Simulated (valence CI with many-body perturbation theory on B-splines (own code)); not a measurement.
The numbers below are computed, except where a source is named.
**Sensitivity of CI+MBPT for At4+**

Level of theory: configuration interaction combined with many-body perturbation theory (CI+MBPT): three valence electrons over a frozen Dirac-Fock core [Xe] 4f14 5d10, a basis of 6 s, 6 p, 5 d, 3 f, 1 g functions for each j, with the one-electron correlation potential Σ1 (screened to all orders), the two-electron term Σ2, the three-electron term Σ3, Breit, model QED; selected single and double excitations, second order for the rest, scaled by the run's own slope (own B-spline code, finite nucleus).

No measured spectrum was set against this ion. As an estimate, levels hold to about 250 cm⁻¹ or 0.2 % of their energy and the worst to 1 %, as in measured heavy ions of charge 2 to 7; those with d or f electrons hold less well. The list stops below the first excitations out of the core.

The reference run has the lowest level 6s2 6p 2P°_1/2 and an ionisation energy of 50.6794 eV. Its largest variational space holds 3606 state functions.

Names give the largest LS component (configuration and term), which can be under half, so a name can repeat, a term be missing and a line seem to break the LS rules; names also repeat where a configuration has a term twice. Letters in brackets count levels of one name in rising energy.

Changed runs:
A. correlating orbitals by l 3 3 3 2 1 → 1 1 3 2 2; natural orbitals for correlation on → off
B. three-electron term on → off
C. averaging of valence orbitals over low configurations on → off
D. box radius (bohr) 15.75 → 2.76 (bad on purpose)

Excitation energies of the reference run in cm⁻¹, and shifts in cm⁻¹:

| Level | Reference | A | B | C |
| --- | --- | --- | --- | --- |
| 6s2 6p 2P°_3/2 | 36226 | -96 | -21 | -5.9 |
| 6s 6p2 4P_1/2 | 93670 | -480 | +138 | +2.4 |
| 6s 6p2 4P_3/2 | 117798 | -782 | +21 | +14 |
| 6s 6p2 4P_5/2 [a] | 126952 | -450 | +14 | +7.9 |
| 6s 6p2 2D_3/2 | 139381 | -72 | +20 | -16 |
| 6s 6p2 2P_1/2 | 148379 | +456 | +159 | -47 |
| 6s 6p2 4P_5/2 [b] | 158050 | -441 | -33 | -9.3 |
| 6s2 6d 2D_3/2 | 166617 | +56 | +75 | -51 |
| 6s2 7s 2S_1/2 | 174378 | +103 | +114 | +24 |
| 6s2 6d 2D_5/2 | 175913 | +102 | +45 | -42 |
| 6s 6p2 2S_1/2 | 187471 | +575 | +216 | -91 |
| 6s 6p2 2P_3/2 | 188146 | +434 | +182 | -41 |
| Ionisation energy (eV) | 50.6794 | -0.0533 | +0.0130 | +0.0046 |

Run D: It gave no result. The program said: "need at least one array to concatenate".

Timing: 5 timed runs behind this (1 unconverged or failed) lasted 66 s to 1.9 min of wall time each (median 91 s), on one thread of Intel Xeon Platinum 8488C (Sapphire Rapids). The hosts were shared, so the times are rough.
